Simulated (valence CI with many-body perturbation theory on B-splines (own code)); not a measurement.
## Rg⁹⁶⁺: calculated level list

Level of theory: configuration interaction combined with many-body perturbation theory (CI+MBPT): five valence electrons over a frozen Dirac-Fock core [Ne], radial functions for each j: 11 s, 11 p, 10 d, 8 f, 5 g, 2 h, with the one-electron correlation potential Σ1, the two-electron term Σ2, the three-electron term Σ3, Breit, model QED; selected CI, second order for the rest, scaled by the run's own slope (own B-spline code, finite nucleus).

The last digits are not significant, and no measured levels were compared; by estimate large intervals hold to a few tenths of a per cent, small ones and those within an open d or f shell to about a per cent. Among the levels kept, up to 3900 cm⁻¹ of a level comes from second order outside the variational space, and about a tenth of that is noise between levels of different J, which matters for small intervals. The start configuration was taken from a lighter ion of the sequence.

Levels 1 to 45 of 185, with energies above the lowest level, (3s^2 3p1/2^2 3p3/2) J=3/2. "Leading %" is the weight of the configuration and term that name the level; weights of strongly mixed levels are sums over their largest components and can fall short. In the jj column 3d3/2^4 stands for four electrons in 3d with j = 3/2.

| No. | Configuration | Term | J | E (Ry) | Leading % | Leading jj | Second component |
| --- | --- | --- | --- | --- | --- | --- | --- |
| 1 | 3s2 3p3 | 2P° | 3/2 | 0.00 | 50 | 3s^2 3p1/2^2 3p3/2 (100 %) | 28 % 3s2 3p3 2D° |
| 2 | 3s2 3p2 3d | 2D | 3/2 | 28.76 | 44 | 3s^2 3p1/2^2 3d3/2 (100 %) | 32 % 3s2 3p2 3d 4F |
| 3 | 3s2 3p2 3d | 2D | 5/2 | 68.89 | 37 | 3s^2 3p1/2^2 3d5/2 (100 %) | 18 % 3s2 3p2 3d 4D |
| 4 | 3s2 3p3 | 4S° | 3/2 | 206.49 | 55 | 3s^2 3p1/2 3p3/2^2 (100 %) | 44 % 3s2 3p3 2D° |
| 5 | 3s2 3p3 | 2D° | 5/2 | 207.66 | 100 | 3s^2 3p1/2 3p3/2^2 (100 %) |  |
| 6 | 3s2 3p3 | 2P° | 1/2 | 209.70 | 100 | 3s^2 3p1/2 3p3/2^2 (100 %) |  |
| 7 | 3s 3p4 | 4P | 5/2 | 231.27 | 62 | 3s 3p1/2^2 3p3/2^2 (92 %) | 30 % 3s 3p4 2D |
| 8 | 3s2 3p2 3d | 4F | 3/2 | 233.67 | 23 | 3s^2 3p1/2 3p3/2 3d3/2 (62 %) | 20 % 3s 3p4 2P |
| 9 | 3s2 3p2 3d | 4F | 5/2 | 234.53 | 47 | 3s^2 3p1/2 3p3/2 3d3/2 (97 %) | 41 % 3s2 3p2 3d 2F |
| 10 | 3s2 3p2 3d | 4D | 1/2 | 234.67 | 34 | 3s^2 3p1/2 3p3/2 3d3/2 (54 %) | 30 % 3s 3p4 2S |
| 11 | 3s2 3p2 3d | 4D | 1/2 | 235.33 | 45 | 3s^2 3p1/2 3p3/2 3d3/2 (68 %) | 21 % 3s 3p4 2S |
| 12 | 3s2 3p2 3d | 4D | 3/2 | 235.46 | 23 | 3s^2 3p1/2 3p3/2 3d3/2 (75 %) | 22 % 3s2 3p2 3d 2D |
| 13 | 3s2 3p2 3d | 2G | 7/2 | 235.82 | 58 | 3s^2 3p1/2 3p3/2 3d3/2 (100 %) | 25 % 3s2 3p2 3d 2F |
| 14 | 3s2 3p2 3d | 2D | 5/2 | 240.27 | 37 | 3s^2 3p1/2 3p3/2 3d3/2 (95 %) | 24 % 3s2 3p2 3d 2F |
| 15 | 3s2 3p2 3d | 2P | 1/2 | 242.21 | 31 | 3s^2 3p1/2 3p3/2 3d3/2 (78 %) | 25 % 3s2 3p2 3d 4P |
| 16 | 3s2 3p2 3d | 2D | 3/2 | 242.82 | 23 | 3s^2 3p1/2 3p3/2 3d3/2 (62 %) | 21 % 3s 3p4 2P |
| 17 | 3s 3p3 3d | 4D° | 5/2 | 259.59 | 28 | 3s 3p1/2^2 3p3/2 3d3/2 (97 %) | 15 % 3s 3p3 3d 6D° |
| 18 | 3s 3p3 3d | 4D° | 3/2 | 259.77 | 29 | 3s 3p1/2^2 3p3/2 3d3/2 (97 %) | 17 % 3s 3p3 3d 6D° |
| 19 | 3s 3p3 3d | 4P° | 1/2 | 260.23 | 47 | 3s 3p1/2^2 3p3/2 3d3/2 (99 %) | 23 % 3s 3p3 3d 6D° |
| 20 | 3s 3p3 3d | 2F° | 7/2 | 261.00 | 28 | 3s 3p1/2^2 3p3/2 3d3/2 (99 %) | 21 % 3s 3p3 3d 4F° |
| 21 | 3s 3p3 3d | 2D° | 3/2 | 262.78 | 20 | 3s 3p1/2^2 3p3/2 3d3/2 (80 %) | 11 % 3s 3p3 3d 4D° |
| 22 | 3s2 3p 3d2 | 4G° | 5/2 | 262.88 | 31 | 3s^2 3p1/2 3d3/2^2 (62 %) | 24 % 3s2 3p 3d2 2F° |
| 23 | 3s 3p3 3d | 4D° | 1/2 | 264.39 | 36 | 3s 3p1/2^2 3p3/2 3d3/2 (78 %) | 25 % 3s 3p3 3d 2P° |
| 24 | 3s 3p3 3d | 2F° | 5/2 | 266.33 | 19 | 3s 3p1/2^2 3p3/2 3d3/2 (65 %) | 18 % 3s2 3p 3d2 4G° |
| 25 | 3s2 3p 3d2 | 2P° | 1/2 | 271.32 | 40 | 3s^2 3p1/2 3d3/2^2 (78 %) | 28 % 3s2 3p 3d2 4D° |
| 26 | 3s2 3p 3d2 | 2D° | 3/2 | 272.19 | 33 | 3s^2 3p1/2 3d3/2^2 (77 %) | 24 % 3s2 3p 3d2 4F° |
| 27 | 3s2 3p2 3d | 4D | 7/2 | 273.02 | 49 | 3s^2 3p1/2 3p3/2 3d5/2 (100 %) | 36 % 3s2 3p2 3d 4F |
| 28 | 3s2 3p2 3d | 2G | 9/2 | 274.37 | 66 | 3s^2 3p1/2 3p3/2 3d5/2 (100 %) | 34 % 3s2 3p2 3d 4F |
| 29 | 3s2 3p2 3d | 2P | 3/2 | 274.76 | 49 | 3s^2 3p1/2 3p3/2 3d5/2 (100 %) | 22 % 3s2 3p2 3d 4P |
| 30 | 3s2 3p2 3d | 2F | 5/2 | 275.19 | 41 | 3s^2 3p1/2 3p3/2 3d5/2 (100 %) | 24 % 3s2 3p2 3d 2D |
| 31 | 3s2 3p2 3d | 4P | 5/2 | 276.92 | 42 | 3s^2 3p1/2 3p3/2 3d5/2 (99 %) | 38 % 3s2 3p2 3d 2D |
| 32 | 3s2 3p2 3d | 2F | 7/2 | 277.48 | 70 | 3s^2 3p1/2 3p3/2 3d5/2 (100 %) | 17 % 3s2 3p2 3d 4F |
| 33 | 3s2 3p2 3d | 2D | 3/2 | 278.65 | 59 | 3s^2 3p1/2 3p3/2 3d5/2 (100 %) | 23 % 3s2 3p2 3d 2P |
| 34 | 3s2 3p2 3d | 2P | 1/2 | 278.87 | 54 | 3s^2 3p1/2 3p3/2 3d5/2 (99 %) | 39 % 3s2 3p2 3d 2S |
| 35 | 3s 3p2 3d2 | 4F | 3/2 | 289.22 | 44 | 3s 3p1/2^2 3d3/2^2 (100 %) | 21 % 3s 3p2 3d2 6G |
| 36 | 3s 3p2 3d2 | 4F | 5/2 | 290.55 | 21 | 3s 3p1/2^2 3d3/2^2 (100 %) | 11 % 3s 3p2 3d2 2F |
| 37 | 3s 3p2 3d2 | 4P | 1/2 | 293.36 | 42 | 3s 3p1/2^2 3d3/2^2 (99 %) | 18 % 3s 3p2 3d2 2P |
| 38 | 3s 3p3 3d | 4F° | 9/2 | 297.69 | 52 | 3s 3p1/2^2 3p3/2 3d5/2 (99 %) | 24 % 3s 3p3 3d 6D° |
| 39 | 3s 3p3 3d | 2D° | 5/2 | 300.03 | 29 | 3s 3p1/2^2 3p3/2 3d5/2 (97 %) | 21 % 3s 3p3 3d 4D° |
| 40 | 3s 3p3 3d | 4D° | 7/2 | 300.88 | 34 | 3s 3p1/2^2 3p3/2 3d5/2 (94 %) | 26 % 3s 3p3 3d 2F° |
| 41 | 3s 3p3 3d | 2D° | 3/2 | 301.51 | 35 | 3s 3p1/2^2 3p3/2 3d5/2 (93 %) | 15 % 3s 3p3 3d 4D° |
| 42 | 3s 3p3 3d | 2F° | 7/2 | 302.31 | 24 | 3s 3p1/2^2 3p3/2 3d5/2 (77 %) | 16 % 3s 3p3 3d 4D° |
| 43 | 3s2 3p 3d2 | 4F° | 5/2 | 303.41 | 25 | 3s^2 3p1/2 3d3/2 3d5/2 (74 %) | 15 % 3s2 3p 3d2 4D° |
| 44 | 3s2 3p 3d2 | 4G° | 7/2 | 303.57 | 45 | 3s^2 3p1/2 3d3/2 3d5/2 (91 %) | 15 % 3s2 3p 3d2 2G° |
| 45 | 3s 3p3 3d | 2P° | 1/2 | 304.17 | 32 | 3s 3p1/2^2 3p3/2 3d5/2 (81 %) | 18 % 3s 3p3 3d 4D° |

The ionisation energy to 3s2 3p2 3P_0 of the next ion comes out as 15790 eV. All 185 levels together are meant to be complete up to 529.46 Ry.

Timing: the run behind this took 2.6 min of wall time on one thread of Arm Neoverse V2. The host was shared, so the time is rough.
